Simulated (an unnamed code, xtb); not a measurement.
**Two isomers of C3H7ClGe**

Structure I is `Cl[C@@H]1C[C@H]1[GeH3]`, a singlet and structure II is `Cl[C]1([GeH3])CC1`, a singlet. Both are isolated molecules in the gas phase, relaxed with r2SCAN-D4/def2-SVP.

I (Å):

```xyz
12

C    -1.7971    1.9383   -0.3357
C    -0.8077    0.8243   -0.2581
C    -1.1236    1.6522    0.9752
Cl   -3.5187    1.5537   -0.5237
Ge    0.1641    2.9100    1.7128
H    -1.5429    2.8459   -0.8925
H     0.1543    0.9592   -0.7654
H    -1.2037   -0.1948   -0.2915
H    -1.7637    1.1515    1.7110
H     1.1556    2.1799    2.6316
H     0.9305    3.5376    0.5360
H    -0.5509    4.0137    2.5062
```

II (Å):

```yaml
atoms:
  - { symbol: C, position_ang: [-1.3164, 1.7610, 0.4911] }
  - { symbol: C, position_ang: [-1.3222, 2.6580, 1.6988] }
  - { symbol: C, position_ang: [-1.2863, 3.2552, 0.3186] }
  - { symbol: Cl, position_ang: [-2.8623, 0.9414, 0.0962] }
  - { symbol: Ge, position_ang: [0.2161, 0.6389, 0.0450] }
  - { symbol: H, position_ang: [0.2092, 0.3365, -1.4581] }
  - { symbol: H, position_ang: [1.4871, 1.4227, 0.4195] }
  - { symbol: H, position_ang: [0.1472, -0.6652, 0.8484] }
  - { symbol: H, position_ang: [-0.4204, 2.6917, 2.3200] }
  - { symbol: H, position_ang: [-2.2622, 2.7249, 2.2544] }
  - { symbol: H, position_ang: [-2.2021, 3.7235, -0.0536] }
  - { symbol: H, position_ang: [-0.3590, 3.7137, -0.0421] }
```

Q: Estimate which is lower in electronic energy at CCSD(T)/def2-SVP + ΔMP2/def2-TZVPP, and by roughly how much.

A: Too close to call at this level: CCSD(T)/def2-SVP + ΔMP2/def2-TZVPP gives E(II) − E(I) = +0.10 kcal/mol.

How the difference moves with the method:

| level | geometry | E(II) − E(I) (kcal/mol) | departure from the last row (kcal/mol) | job, with rough time for the two |
| --- | --- | --- | --- | --- |
| GFN2-xTB | GFN2-xTB | −2.27 | −2.37 | optimisation |
| HF/STO-3G | GFN2-xTB | +0.62 | +0.52 | single point, 0.5 s |
| r2SCAN-D4/def2-SVP//GFN2-xTB | GFN2-xTB | +0.15 | +0.05 | single point, 3.7 s |
| r2SCAN-D4/def2-SVP | r2SCAN-D4/def2-SVP | −0.17 | −0.27 | optimisation, 24 s |
| HF/def2-SVP | r2SCAN-D4/def2-SVP | +0.48 | +0.39 | part of the CCSD(T) run |
| MP2/def2-SVP | r2SCAN-D4/def2-SVP | −0.46 | −0.56 | part of the CCSD(T) run |
| CCSD(T)/def2-SVP | r2SCAN-D4/def2-SVP | −0.42 | −0.51 | single point |
| CCSD(T)/def2-SVP + ΔMP2/def2-TZVPP | r2SCAN-D4/def2-SVP | +0.10 |  | single point, 45 s |

As drawn, both hold the same kinds of bond in the same numbers.

The largest departure from CCSD(T)/def2-SVP + ΔMP2/def2-TZVPP is that of GFN2-xTB, 2.37 kcal/mol. The last row adds to CCSD(T) the change of the MP2 difference between the two basis sets, here +0.51 kcal/mol.

With thermal terms from frequencies at re-optimised GFN2-xTB minima (ideal gas, soft modes damped towards free rotors, one conformer each, 298.15 K, 1 atm): on the last row, ΔE + ΔZPE = +0.12, ΔH = +0.15, ΔG = +0.34 kcal/mol.

The correlated steps freeze 17 core orbitals; the filled d shell of Ge is correlated, in a basis made for valence electrons. Mirror images aren't counted in ΔG. Run with the unnamed code, xtb 6.7.1; the last row on 2 threads of Intel(R) Xeon(R) 6975P-C (Granite Rapids) on a shared host.
